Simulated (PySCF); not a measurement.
**Cost of excited-state runs on `CC[C@@H]1CO[Si@H](P)O1`, C4H11O2PSi**

Cartesian coordinates in Å; atom numbers follow the order of the lines, from 1:
```xyz
19

C    -1.4176    0.5986    1.1765
C    -1.7856    0.4484   -0.2939
C    -0.6647   -0.1642   -1.1397
C    -0.2379   -1.5681   -0.6607
O     0.9365   -1.4454    0.0837
Si    1.7254   -0.0786   -0.3479
P     2.3744    1.0080    1.4780
O     0.4766    0.6510   -1.1083
H    -0.5597    1.2599    1.2847
H    -1.1685   -0.3613    1.6211
H    -2.2519    1.0274    1.7263
H    -2.0164    1.4312   -0.7103
H    -2.6713   -0.1820   -0.4023
H    -0.9985   -0.2198   -2.1835
H    -1.0020   -2.0359   -0.0377
H    -0.0417   -2.2118   -1.5244
H     2.7324   -0.3784   -1.3723
H     3.5158    0.2481    1.6406
H     3.0447    1.9821    0.7624
```

PySCF with density fitting, on 1 thread of an Arm Neoverse V2, shared host. Command: `OMP_NUM_THREADS=1 python excited_run.py task.json out`

**Question.** How long does this run take, and how much memory?
- circular dichroism and optical rotation, B3LYP/def2-SVPD; 12 states

**Answer.** 
```
                                    run            level  basis functions  wall time  peak memory (GiB)
circular dichroism and optical rotation  B3LYP/def2-SVPD              262      2 min                1.1
```
Times from a shared host are rough.
